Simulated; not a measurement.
Values are calculated unless marked as measured or tabulated.
All-electron atom: Rf in [Rn] 5f14 6d2 7s2. Code: a radial shooting solver on a logarithmic mesh with Libxc functionals. Model: scalar-relativistic Kohn-Sham, r2SCAN, spin-polarised, spherical densities, finite nucleus; open shells are filled with parallel spins first (spin-orbit coupling, left out, can overturn this in heavy ions); meta-GGA in the generalised Kohn-Sham scheme; Fermi nuclear charge, rms radius 5.95 fm (estimated from 0.836 A^(1/3) + 0.57 fm).

Unscreened Slater integrals over Kohn-Sham orbitals (eV). They are taken over the spin-up orbitals.

\begin{tabular}{lr}
integral & value \\ \hline
F0(6d,6d) & 9.0730 \\
F2(6d,6d) & 4.5041 \\
F4(6d,6d) & 2.8977 \\
F0(6d,7s) & 8.1189 \\
G2(6d,7s) & 3.3736 \\
F0(6d,5f) & 11.943 \\
F2(6d,5f) & 3.0588 \\
F4(6d,5f) & 1.4706 \\
G1(6d,5f) & 1.3621 \\
G3(6d,5f) & 1.0557 \\
G5(6d,5f) & 0.80425 \\
F0(6d,6p) & 11.306 \\
F2(6d,6p) & 4.7926 \\
G1(6d,6p) & 4.9797 \\
G3(6d,6p) & 3.0717 \\
F0(7s,7s) & 7.5772 \\
F0(7s,5f) & 9.7223 \\
G3(7s,5f) & 0.42514 \\
F0(7s,6p) & 9.3569 \\
G1(7s,6p) & 0.97395 \\
F0(5f,5f) & 26.287 \\
F2(5f,5f) & 13.071 \\
F4(5f,5f) & 8.5693 \\
F6(5f,5f) & 6.3092 \\
F0(5f,6p) & 19.401 \\
F2(5f,6p) & 8.0609 \\
G2(5f,6p) & 4.7283 \\
G4(5f,6p) & 3.5555 \\
F0(6p,6p) & 16.719 \\
F2(6p,6p) & 9.1045 \\
\end{tabular}

Derived for the open shells (J is the average intra-shell exchange parameter used in DFT+U). 6d: Racah B = F2/49 - 5 F4/441 = 0.05907 eV, C = 35 F4/441 = 0.2300 eV, C/B = 3.89, F4/F2 = 0.643, J = (F2 + F4)/14 = 0.5287 eV.

Cost: the run behind this needed 0.29 s (wall time) on one thread (processor not recorded).
